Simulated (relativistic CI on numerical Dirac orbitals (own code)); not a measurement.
# Electric-dipole lines of No52+

Calculated at this level of theory: Dirac-Coulomb-Breit CI, orbitals from a KLI potential per configuration, model QED, unscaled Slater integrals (own radial code, finite nucleus).

Configurations in the expansion (outside the closed core [Ar] 3d10): 4s2 4p6 4d10 4f4, 4s2 4p6 4d9 4f5, 4s2 4p6 4d10 4f3 5s, 4s2 4p5 4d10 4f5, 4s2 4p6 4d10 4f3 5p, 4s2 4p6 4d10 4f2 5s2, 4s 4p6 4d10 4f5, 4s2 4p6 4d9 4f4 5s, 4s2 4p6 4d10 4f2 5s 5p, 4s2 4p6 4d10 4f3 5d, 4s2 4p6 4d9 4f3 5s2, 4s2 4p6 4d10 4f2 5p2, 4s2 4p6 4d10 4f2 5s 5d, 4s2 4p6 4d10 4f3 5f, 4p6 4d10 4f6, 4s2 4p6 4d10 4f2 5p 5d, 4s2 4p6 4d10 4f3 5g, 4s2 4p6 4d10 4f3 6s, 4s2 4p5 4d10 4f3 5s2, 4s2 4p6 4d10 4f3 6d. Levels of other configurations are missing.

```
λ vac (nm)                       Lower                        Upper   A (s⁻¹)  log gf  S velocity/length
    2.8653   4s2 4p6 4d10 4f4 3H_4 [1]  4s2 4p6 4d9 4f5 3G°_3 [395]  9.11e+10   -1.11               0.68
    2.9115   4s2 4p6 4d10 4f4 3F_2 [2]  4s2 4p6 4d9 4f5 3G°_3 [395]  1.10e+12   -0.01               0.71
    2.9160   4s2 4p6 4d10 4f4 3H_4 [1]  4s2 4p6 4d9 4f5 3I°_5 [337]  3.53e+11   -0.31               0.72
    2.9180   4s2 4p6 4d10 4f4 3F_2 [2]  4s2 4p6 4d9 4f5 5G°_3 [386]  1.00e+11   -1.05               0.71
    2.9267   4s2 4p6 4d10 4f4 3H_4 [1]  4s2 4p6 4d9 4f5 5K°_5 [328]  3.69e+12    0.72               0.72
    2.9288   4s2 4p6 4d10 4f4 3H_4 [1]  4s2 4p6 4d9 4f5 3H°_5 [325]  2.58e+11   -0.44               0.71
    2.9365   4s2 4p6 4d10 4f4 3H_4 [1]  4s2 4p6 4d9 4f5 3G°_5 [318]  9.44e+10   -0.87               0.71
    2.9390   4s2 4p6 4d10 4f4 3H_4 [1]  4s2 4p6 4d9 4f5 3H°_4 [314]  4.00e+11   -0.33               0.69
    2.9516   4s2 4p6 4d10 4f4 3H_4 [1]  4s2 4p6 4d9 4f5 3H°_4 [302]  1.34e+12    0.20               0.69
    2.9562   4s2 4p6 4d10 4f4 3H_4 [1]  4s2 4p6 4d9 4f5 3F°_4 [297]  3.87e+11   -0.34               0.69
    2.9683   4s2 4p6 4d10 4f4 3H_4 [1]  4s2 4p6 4d9 4f5 3H°_4 [286]  8.58e+10   -0.99               0.67
    2.9794   4s2 4p6 4d10 4f4 3H_4 [1]  4s2 4p6 4d9 4f5 3H°_4 [269]  1.18e+11   -0.85               0.67
    3.0026   4s2 4p6 4d10 4f4 3F_2 [2]  4s2 4p6 4d9 4f5 3D°_1 [299]  1.21e+12   -0.31               0.68
    3.0194   4s2 4p6 4d10 4f4 3F_2 [2]  4s2 4p6 4d9 4f5 3D°_2 [283]  2.33e+11   -0.80               0.71
    3.0216   4s2 4p6 4d10 4f4 5I_5 [4]  4s2 4p6 4d9 4f5 3H°_5 [387]  1.06e+11   -0.80               0.69
    3.0270   4s2 4p6 4d10 4f4 5I_5 [4]  4s2 4p6 4d9 4f5 3I°_5 [378]  1.41e+11   -0.67               0.67
    3.0305   4s2 4p6 4d10 4f4 3F_2 [2]  4s2 4p6 4d9 4f5 3F°_2 [268]  6.53e+11   -0.35               0.70
    3.0308   4s2 4p6 4d10 4f4 5I_5 [4]  4s2 4p6 4d9 4f5 3H°_6 [373]  1.43e+11   -0.59               0.71
    3.0348   4s2 4p6 4d10 4f4 5I_5 [4]  4s2 4p6 4d9 4f5 5I°_6 [369]  5.62e+10   -1.00               0.71
    3.0403   4s2 4p6 4d10 4f4 5I_5 [4]  4s2 4p6 4d9 4f5 3I°_5 [363]  1.36e+11   -0.68               0.68
    3.0418   4s2 4p6 4d10 4f4 5I_5 [4]  4s2 4p6 4d9 4f5 3I°_6 [359]  4.77e+11   -0.07               0.71
    3.0439   4s2 4p6 4d10 4f4 3H_4 [1]  4s2 4p6 4d9 4f5 3F°_3 [200]  1.02e+11   -1.00               0.67
    3.0445   4s2 4p6 4d10 4f4 5I_4 [5]  4s2 4p6 4d9 4f5 3G°_3 [395]  2.05e+11   -0.70               0.68
    3.0490   4s2 4p6 4d10 4f4 3H_4 [1]  4s2 4p6 4d9 4f5 3G°_3 [197]  7.34e+11   -0.15               0.67
    3.0518   4s2 4p6 4d10 4f4 5I_5 [4]  4s2 4p6 4d9 4f5 3I°_5 [352]  6.17e+10   -1.02               0.67
    3.0566   4s2 4p6 4d10 4f4 3H_4 [1]  4s2 4p6 4d9 4f5 3F°_3 [188]  9.25e+10   -1.04               0.68
    3.0567   4s2 4p6 4d10 4f4 5I_4 [5]  4s2 4p6 4d9 4f5 3I°_5 [378]  1.09e+11   -0.77               0.70
    3.0578   4s2 4p6 4d10 4f4 3F_2 [2]  4s2 4p6 4d9 4f5 3F°_2 [234]  2.77e+11   -0.71               0.67
    3.0588   4s2 4p6 4d10 4f4 3K_6 [7]  4s2 4p6 4d9 4f5 3I°_7 [394]  6.06e+10   -0.89               0.71
    3.0606   4s2 4p6 4d10 4f4 5I_5 [4]  4s2 4p6 4d9 4f5 3H°_4 [345]  2.09e+11   -0.58               0.68
    3.0634   4s2 4p6 4d10 4f4 5I_5 [4]  4s2 4p6 4d9 4f5 3F°_4 [343]  2.02e+11   -0.59               0.67
    3.0659   4s2 4p6 4d10 4f4 3K_6 [7]  4s2 4p6 4d9 4f5 3I°_7 [385]  1.54e+11   -0.49               0.70
    3.0693  4s2 4p6 4d10 4f4 3M_8 [10]  4s2 4p6 4d9 4f5 3L°_9 [399]  1.34e+11   -0.44               0.70
    3.0708   4s2 4p6 4d10 4f4 5I_4 [5]  4s2 4p6 4d9 4f5 3D°_3 [362]  2.75e+11   -0.57               0.67
    3.0730   4s2 4p6 4d10 4f4 3K_6 [7]  4s2 4p6 4d9 4f5 3I°_7 [377]  2.08e+11   -0.36               0.70
    3.0738   4s2 4p6 4d10 4f4 3L_7 [8]  4s2 4p6 4d9 4f5 3I°_7 [385]  8.00e+10   -0.77               0.68
    3.0765   4s2 4p6 4d10 4f4 3L_7 [8]  4s2 4p6 4d9 4f5 3K°_8 [381]  1.77e+11   -0.37               0.69
    3.0810   4s2 4p6 4d10 4f4 3L_7 [8]  4s2 4p6 4d9 4f5 3I°_7 [377]  1.15e+11   -0.61               0.68
    3.0818  4s2 4p6 4d10 4f4 3M_8 [10]  4s2 4p6 4d9 4f5 3K°_8 [381]  1.16e+11   -0.55               0.66
    3.0820   4s2 4p6 4d10 4f4 5I_4 [5]  4s2 4p6 4d9 4f5 3I°_5 [352]  7.76e+10   -0.91               0.69
    3.0863  4s2 4p6 4d10 4f4 3M_8 [10]  4s2 4p6 4d9 4f5 3I°_7 [377]  7.45e+10   -0.80               0.65
    3.0863   4s2 4p6 4d10 4f4 3K_6 [7]  4s2 4p6 4d9 4f5 3I°_6 [359]  7.45e+10   -0.86               0.68
    3.0874  4s2 4p6 4d10 4f4 3M_8 [10]  4s2 4p6 4d9 4f5 3L°_9 [376]  9.90e+10   -0.57               0.69
    3.1287  4s2 4p6 4d10 4f4 3P_2 [13]  4s2 4p6 4d9 4f5 3D°_3 [355]  1.87e+11   -0.72               0.67
    3.1901  4s2 4p6 4d10 4f4 3M_8 [10]  4s2 4p6 4d9 4f5 3L°_9 [287]  7.53e+10   -0.66               0.67
```

Terms are leading LS components. Brackets give the number of a level in order of energy, since labels repeat. The list gives strong lines, with weight on those to low levels, among the lowest 400 of 9864 levels, so that lines to higher ones, which can be the strongest, are missing. Levels whose partners in the same complex of configurations lie outside the list can be far off, and so can their lines. Rates are taken at the computed energies, electric ones in the length gauge. A velocity-to-length ratio far from 1 marks an uncertain rate.

At this charge energies of transitions that change n are usually good to better than 1 %, and those within a shell (Δn = 0) to a few per cent.

LS names give the leading component of a level, which can be under half, so a name can repeat, a term be missing and a line seem to break the LS rules.

Time and hardware: the run behind this needed 13 s of wall time on one thread (processor not recorded).
